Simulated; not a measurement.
C$_{2}$H$_{9}$O$_{2}$ScSi (`C[O][Sc]([CH3])[O][SiH3]`). Total charge 0; spin multiplicity 1.

```
atom   x (Å)   y (Å)   z (Å)
  C1   0.253   1.132   2.928
  O2  -0.007   0.424   1.764
 Sc3  -0.235  -0.362   0.098
  C4  -1.405  -2.220   0.010
  O5   0.450   0.315  -1.541
 Si6   1.061   0.950  -2.907
  H7   0.779   0.504   3.656
  H8  -0.679   1.473   3.392
  H9   0.875   2.013   2.728
 H10  -0.834  -3.028  -0.467
 H11  -2.308  -2.090  -0.603
 H12  -1.731  -2.587   0.989
 H13   0.823   0.047  -4.067
 H14   2.531   1.162  -2.777
 H15   0.427   2.266  -3.203
```

**Question.** What are the harmonic wavenumbers in cm⁻¹ at PBE0-D4/def2-TZVP (finite differences of forces, unscaled)? (Best estimate.)

**Answer.** The calculation gave: 25i, 13i, 26, 32, 38, 74, 108, 137, 176, 181, 394, 399, 453, 526, 602, 729, 733, 954, 957, 983, 1039, 1155, 1179, 1180, 1224, 1422, 1427, 1477, 1490, 1491, 2198, 2200, 2208, 2999, 3001, 3065, 3066, 3068, 3095.

Wall-clock times of runs on this molecule (15 atoms): PBE0-D4/def2-TZVP relaxation, 97 s; PBE0-D4/def2-TZVP vibrational analysis, 3.6 min. They ran on one NVIDIA H100 GPU, with 2 threads of AMD EPYC 7R13. The hosts and some GPUs were shared with other jobs. The program was a development build.
